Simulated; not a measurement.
Complexes of Co with 6 d electrons: PBE0-D4/def2-TZVP single points on relaxed structures, gas phase. HOMO and LUMO are taken over both spins. Binding counts from free atoms in the multiplicity of their measured ground term, without zero-point energy. Singlets are spin-restricted. Sets without diffuse functions give affinities that are too small. The spins of the ions were chosen, not always searched. Names give formal oxidation states. A dash marks a value that wasn't run or was left out as unsound. The structures are stationary points that may keep the symmetry of their start. Remarks come from the PBE and PBE0 runs and from stability tests at other levels; not every state was tested. A HOMO above zero means that the electron is unbound at that level and held by the basis, or that self-interaction error raises the level; the energy of removing that electron tells which. HOMO above LUMO (over both spins in singlets and doublets, within one spin in higher multiplets; at PBE or PBE0), or a gap under 0.15 eV within one spin, warns that the state may not be the lowest or that an electron is smeared out.

```tsv
species	atoms	state	geometry	HOMO (eV)	LUMO (eV)	gap (eV)	vertical IE (eV)	vertical EA (eV)	binding per atom (eV)	lowest of the spins relaxed	point group (within 0.1 Å)	remarks
[Co(H2O)4(acac)]2+ (C5H15CoO6²⁺)	27	singlet	r2SCAN-D4/def2-SVP	-14.69	-11.11	3.59	–	–	–	quintet (-0.44 eV), of singlet/triplet/quintet	–	quintet lower at PBE0, restricted SCF unstable in HF, spin-contaminated (⟨S²⟩ up to 1.79) (+3 doublet), spin-contaminated (⟨S²⟩ up to 2.18) (triplet)
trans-[Co(CN)2(NH3)4]+ (C2H12CoN6⁺)	21	singlet	r2SCAN-D4/def2-SVP	-12.16	-6.36	5.80	13.69	5.44	–	singlet, of singlet/triplet/quintet	–	restricted SCF unstable in HF, gap within one spin near zero at PBE or PBE0 (+2 doublet)
Co(sacsac)3 (C15H21CoS6)	43	singlet	PBE-D4/def2-SVP	-5.66	-2.46	3.20	6.85	1.42	4.37	singlet, of singlet/triplet	–	gap within one spin near zero at PBE or PBE0 (+1 doublet), HOMO above LUMO (+1 doublet), HOMO above zero (-1 doublet), spin-contaminated (⟨S²⟩ up to 2.13) (triplet)
Co(NH2)3 (CoN3H6)	10	quintet; oxidised ion quartet, reduced ion quartet	PBE0-D4/def2-SVP	-6.57	-2.07	4.50	–	–	3.15	tie, of singlet/triplet/quintet	D3h	triplet lower at PBE, spin states tie at PBE0, spin-contaminated (⟨S²⟩ up to 4.52) (+1 quartet), HOMO above zero (-1 quartet), triplet lowest at PBE0, restricted SCF unstable in HF (singlet)
```

Problem. Estimate the rows for Co(trop)3 (C21H15CoO6) (singlet, r2SCAN-D4/def2-SVP geometry).

Solution. 
```
               species  atoms    state            geometry  HOMO (eV)  LUMO (eV)  gap (eV)  vertical IE (eV)  vertical EA (eV)  binding per atom (eV)          lowest of the spins relaxed  point group (within 0.1 Å)                                                                                                                                                                                                          remarks
Co(trop)3 (C21H15CoO6)     43  singlet  r2SCAN-D4/def2-SVP      -6.04      -1.78      4.27              7.16              0.75                   5.23  singlet, of singlet/triplet/quintet                          D3  restricted SCF unstable in HF, gap within one spin near zero at PBE or PBE0 (+1 doublet), HOMO above LUMO (+1 doublet), HOMO above zero (-1 doublet), gap within one spin near zero at PBE or PBE0 (-1 doublet)
```

The gap (eV) runs from 3.20 (Co(sacsac)3) to 5.80 (trans-[Co(CN)2(NH3)4]+). The vertical IE (eV) runs from 6.85 (Co(sacsac)3) to 13.69 (trans-[Co(CN)2(NH3)4]+). The vertical EA (eV) runs from 0.75 (Co(trop)3) to 5.44 (trans-[Co(CN)2(NH3)4]+).

Wall times, where recorded: PBE0-D4/def2-SVP single point (43 atoms), 6 s on one NVIDIA H100 GPU, with 2 threads; PBE0-D4/def2-SVP relaxation (10 atoms), 8 s on 4 threads; PBE0-D4/def2-TZVP single point (20 runs, 10 to 43 atoms), 1.3 s to 3.2 min each on 2 to 4 threads, plus one NVIDIA H100 GPU for 12 of the runs; r2SCAN-D4/def2-SVP relaxation (3 runs, 21 to 43 atoms), 18 to 76 s each on 2 to 4 threads, plus one NVIDIA H100 GPU for 2 of the runs; PBE-D4/def2-SVP relaxation (43 atoms), 45 s on one NVIDIA H100 GPU, with 2 threads. They ran on 2 to 4 threads of various AMD EPYC, Arm Neoverse and Intel Xeon processors, plus one NVIDIA H100 GPU for 16 of the runs. Launch command of the longest: `dft run in.yaml --threads 4 --pin off --events-out ev --progress --plain --max-ram 9574MiB`. Each time covers all that its run computed. The hosts and some GPUs were shared, so the times are rough. The program was a development build.
